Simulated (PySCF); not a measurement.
Positional isomers: benzothiophene ethynyl+boryl. Gas-phase values, no solvent. One relaxed conformer stands for each flexible species; it need not be the lowest. Strings in code marks are SMILES.

The LUMO from two functionals at the same geometries (PBE0-D3(BJ)/def2-SVP), both in PySCF: PBE-D3(BJ)/def2-TZVP and PBE0-D3(BJ)/def2-TZVP. 

```tsv
species	PBE-D3(BJ)/def2-TZVP (eV)
`Bc1c(C#C)ccc2ccsc12`	-3.20
`s1c(c(c2c1cccc2)B)C#C`	-3.18
`Bc1cc(C#C)c2ccsc2c1`	-3.06
`Bc1cc(C#C)c2sccc2c1`	-2.93
`c12sccc1c(cc(c2)C#C)B`	-3.15
`Bc1cc2c(C#C)cccc2s1`	-3.26
`Bc1cc2ccc(C#C)cc2s1`	-3.30
`s1c(cc2cccc(c12)C#C)B`	-3.22
`c1c(c(cc2c1ccs2)C#C)B`	-2.93
`c1sc2c(c1)cc(c(B)c2)C#C`	-3.04
```

**Question.** What does PBE0-D3(BJ)/def2-TZVP give for each?

**Answer.** 
- `Bc1c(C#C)ccc2ccsc12`: -2.41
- `s1c(c(c2c1cccc2)B)C#C`: -2.42
- `Bc1cc(C#C)c2ccsc2c1`: -2.28
- `Bc1cc(C#C)c2sccc2c1`: -2.10
- `c12sccc1c(cc(c2)C#C)B`: -2.35
- `Bc1cc2c(C#C)cccc2s1`: -2.51
- `Bc1cc2ccc(C#C)cc2s1`: -2.56
- `s1c(cc2cccc(c12)C#C)B`: -2.45
- `c1c(c(cc2c1ccs2)C#C)B`: -2.13
- `c1sc2c(c1)cc(c(B)c2)C#C`: -2.26
Over these rows, drawn at random from the members with no instability flagged (it was tested for open shells, ions and some series alone), PBE minus PBE0-D3(BJ): mean -0.78 eV, from -0.82 eV to -0.74 eV.
